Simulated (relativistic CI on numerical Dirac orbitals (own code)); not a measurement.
Computed by Dirac-Coulomb-Breit CI, orbitals from a KLI potential per configuration, QED by a radiative potential, unscaled Slater integrals (own radial code, finite nucleus).

Configurations in the expansion (outside the closed core [Ar] 3d10): 4s2 4p2, 4s2 4p 4d, 4s 4p3, 4s2 4d2, 4p4, 4s2 4p 4f, 4s 4p2 4d, 4s2 4f2, 4s 4p2 4f, 4p2 4d2, 4s2 4d 4f, 4s 4p 4d2, 4p3 4d, 4p2 4f2, 4s 4p 4d 4f, 4p3 4f, 4s 4p 4f2, 4s2 4d 5s, 4p2 4d 4f, 4s2 4p 5s, 4s2 4f 5s, 4s2 4p 5p, 4s 4p 4d 5s, 4p3 5s, 4s2 4p 5d, 4s 4p2 5s, 4s 4p 4f 5s, 4s2 4p 5f, 4p2 4d 5s, 4s2 4p 5g, 4s 4p2 5p, 4s2 5s2, 4p2 4f 5s, 4s 4p2 5d, 4s 4p2 5f, 4s2 4p 6s. Levels of other configurations are missing.

At this charge energies of transitions that change n are usually good to better than 1 %, and those within a shell (Δn = 0) to a few per cent.

Outline of the computed level scheme of Cf LXVII. Lowest level of each configuration: 4s2 4p2 3P_0 at 0.00 eV; 4s 4p3 3P°_2 at 601.03 eV; 4s2 4p 4d 3F°_2 at 675.65 eV; 4s 4p2 4d 3D_1 at 843.90 eV; 4s2 4p 4f 3G_3 at 1035.94 eV; 4s 4p2 4f 3F°_2 at 1205.70 eV; 4p4 3P_2 at 1229.99 eV.

Some strong electric-dipole decays among the lowest 45 levels: 4s2 4p 4d 3D°_1 → 4s2 4p2 3P_0 (1.6e+13 s⁻¹); 4s2 4p 4d 3P°_0 → 4s2 4p2 3P_1 (1.1e+13 s⁻¹); 4s2 4p 4d 3P°_1 → 4s2 4p2 3P_1 (1.0e+13 s⁻¹); 4s2 4p 4d 3F°_3 → 4s2 4p2 1D_2 (9.2e+12 s⁻¹); 4s2 4p 4d 3D°_2 → 4s2 4p2 1D_2 (8.4e+12 s⁻¹); 4s 4p3 1D°_2 → 4s2 4p2 1D_2 (7.5e+12 s⁻¹); 4s 4p3 3S°_1 → 4s2 4p2 1D_2 (6.8e+12 s⁻¹); 4p4 1S_0 → 4s 4p3 3D°_1 (5.8e+12 s⁻¹).

LS names give the leading component of a level, which can be under half, so a name can repeat, a term be missing and a line seem to break the LS rules.

The calculation behind this took 2.4 s (wall time) on one thread (processor not recorded).
